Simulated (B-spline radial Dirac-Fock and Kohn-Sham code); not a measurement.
## No⁹²⁺: scattering cross sections and density moments

System: No⁹²⁺ in the configuration 1s2 2s2 2p6.

These are calculated numbers from a radial finite-basis atomic code; the model is Dirac-Fock densities.

| Property | Result |
| --- | --- |
| Sum of ⟨r⟩ | 0.3878 bohr |
| Sum of ⟨r²⟩ | 0.02099 bohr² |
| Sum of ⟨1/r⟩ | 560.76 per bohr |
| Langevin diamagnetic susceptibility | -0.0166 × 10⁻⁶ cm³/mol |
| Lamb shielding (α²/3)Σ⟨1/r⟩ | 9954 ppm |

Coherent scattering is the Thomson cross section weighted by f₀², without anomalous dispersion; incoherent scattering is Klein-Nishina weighted by S. The Lamb formula is the non-relativistic shielding expression. Electron correlation is left out. A dash stands where the photon energy is too low for the impulse approximation behind that column.

```
hν (keV)  coherent (b)  incoherent (b)  incoherent per electron (b)
       1         66.52               –                            –
       2         66.50               –                            –
       5         66.36               –                            –
      10         65.86               –                            –
 17.4793         64.53               –                            –
      20         63.94               –                            –
      30         60.94               –                            –
    1000        0.8888           1.928                        0.193
```
